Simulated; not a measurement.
Program: an electronic-structure code.

Input:

```yaml
crystal:
  lattice:
    - [7.628884, 0.0, 0.0]
    - [0.0, 7.628884, 0.0]
    - [0.0, 0.0, 7.628884]
  atoms:
    - { symbol: S, position: [0.47951967, 0.16674385, 0.16221602] }
    - { symbol: O, position: [0.43363252, 0.34644111, 0.10391714] }
    - { symbol: O, position: [0.5726378, 0.13666833, 0.32180984] }
    - { symbol: S, position: [1.04787905, 0.86210906, 0.03032143] }
    - { symbol: O, position: [0.98974095, 0.96999806, -0.11347952] }
    - { symbol: O, position: [1.06344633, 0.6744625, 0.0069789] }
    - { symbol: S, position: [0.42762593, 0.89254018, 0.70291406] }
    - { symbol: O, position: [0.41112383, 0.80929466, 0.87345508] }
    - { symbol: O, position: [0.43025281, 1.08188768, 0.68612987] }
    - { symbol: S, position: [1.00042001, 0.16068241, 0.46442563] }
    - { symbol: O, position: [1.11439879, 0.26807448, 0.3440126] }
    - { symbol: O, position: [0.97571492, -0.01518595, 0.41559603] }
    - { symbol: S, position: [0.31610074, 0.49870782, 0.59793594] }
    - { symbol: O, position: [0.2034294, 0.36925851, 0.69255058] }
    - { symbol: O, position: [0.24761743, 0.63921729, 0.48371851] }
    - { symbol: S, position: [0.78497621, 0.50003479, 0.72735793] }
    - { symbol: O, position: [0.75753882, 0.5693751, 0.54697499] }
    - { symbol: O, position: [0.7017026, 0.57811486, 0.86700158] }
basis:
  ecutwfc: 420.0
kpoints:
  mp_grid: { grid: [1, 1, 1] }
hamiltonian:
  xc: pbe
  dispersion: d3bj
scf:
  occupations: { method: fermi_dirac, width: 0.02 }
  lower_state_search: "off"
  max_iter: 59
md:
  timestep: 6
  n_steps: 25
  ensemble: nvt_nose_hoover
  temperature: 700.0
  initial_velocities: maxwell_boltzmann
  seed: 923626
  nose_hoover: { tau: 200.0, chain_length: 3 }
  masses: [{ species: S, mass: 0.0 }]
```

Command:

```bash
$ dft run input.yaml --threads 1 --pin off --max-ram 3072MiB --backend cpu --events-out ev --progress --plain --runs-dir out
```

Problem. Does this input run?

Solution. The input was rejected before any iteration.

```
Error: invalid value for `md.masses[].mass`: must be finite and > 0; got 0 u
```

The PBE-D3(BJ) dynamics run behind this (18 atoms in its input) lasted 0.03 s of wall time on one thread of Arm Neoverse N1. The host was shared, and the program was a development build.
